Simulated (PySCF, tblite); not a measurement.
A set of runs on `O=C(F)c1cc([SiH3])cs1`; the geometry of each is named by its level. Settings lines and outputs come from a driver script.

Species: C5H5FOSSi.
Numbering: `[O:1]=[C:2]([F:3])[c:4]1[cH:5][c:6]([SiH3:7])[cH:8][s:9]1` (hydrogens: H10 on C5; H11, H12, H13 on Si7; H14 on C8)

Step 1: GFN2-xTB geometry optimisation, gas phase (tblite 0.8.0) (from a force-field or distance-geometry start)
```json
{"job": {"kind": "relax", "xc": "GFN2-xTB", "basis": "xTB"}, "charge": 0, "multiplicity": 1}
```
```
step      E/eV     max force
  0    -734.86643    3.443
  1    -734.90633    4.296
  2    -735.00970    0.481
...
 35    -735.04866    0.020
 36    -735.04870    0.029
 37    -735.04876    0.027
 38    -735.04879    0.014
 39    -735.04880    0.008
```

Energy lowered by 4.2 kcal/mol over 39 steps; largest atomic force 0.008 eV/Å at the end. «max force» is the largest atomic force in eV/Å.

Step 2: GFN2-xTB harmonic vibrations, gas phase (tblite 0.8.0) (on the GFN2-xTB geometry)
```json
{"job": {"kind": "ir", "xc": "GFN2-xTB", "basis": "xTB"}, "charge": 0, "multiplicity": 1}
```
```
(table of modes left out)
```

36 modes from -14 to 3155 cm⁻¹ (unscaled, harmonic, a negative number standing for an imaginary wavenumber); zero-point energy 50.3 kcal/mol from the real modes; the lowest is imaginary at this level.

Step 3: TDDFT PBE0/def2-SVPD, vertical, gas phase, core orbitals frozen in the response (PySCF 2.14.0, density-fitted response routines) (on the GFN2-xTB geometry)
```json
{"job": {"kind": "uv", "xc": "PBE0", "basis": "def2-SVPD", "nstates": 8, "ntriplets": 3}, "charge": 0, "multiplicity": 1}
```
```
...
Static polarisability (au): isotropic 107.856, principal 68.716 106.890 147.962
Singlet excitations
state   eV       nm        f      main configurations
  1   4.8312    256.6   0.11877   H->L 0.73, H-1->L 0.23
  2   5.1167    242.3   0.00006   H-2->L 0.94
  3   5.1519    240.7   0.17980   H-1->L 0.71, H->L 0.24
  4   6.2507    198.4   0.00050   H-3->L 0.93
  5   6.4001    193.7   0.00298   H->L+2 0.82, H->L+3 0.10
  6   6.5233    190.1   0.00129   H-1->L+2 0.78, H-1->L+3 0.12
  7   6.6804    185.6   0.12116   H->L+1 0.64, H-1->L+1 0.21
  8   6.8539    180.9   0.28957   H-1->L+1 0.52, H->L+3 0.24, H->L+1 0.16
Triplet excitations (Tamm-Dancoff, eV): 3.2522 3.8106 4.7136
```

HOMO -7.86 eV, LUMO -2.35 eV; lowest singlet 4.83 eV; lowest triplet 3.25 eV (Tamm–Dancoff); mean polarisability 107.9 au.

Rough CPU time on one thread of a shared machine: about 1.9 min.

Geometry of the electronic-property runs (GFN2-xTB):
```
atom  x, y, z in Å
O1     3.9427   -0.2577   -0.3938
C2     2.9495    0.0523    0.1752
F3     3.0473    0.6865    1.3925
C4     1.5723   -0.1252   -0.1980
C5     0.4396    0.2469    0.4880
C6    -0.7542   -0.0907   -0.1754
Si7   -2.4807    0.2921    0.4787
C8    -0.4872   -0.7163   -1.3641
S9     1.1789   -0.9075   -1.6964
H10    0.4770    0.7445    1.4407
H11   -2.8216    1.6643    0.0999
H12   -2.4492    0.1492    1.9335
H13   -3.4111   -0.6579   -0.1290
H14   -1.2039   -1.0810   -2.0740
```

 (This holds for the electronic-property runs.)

One conformer stands for the species.
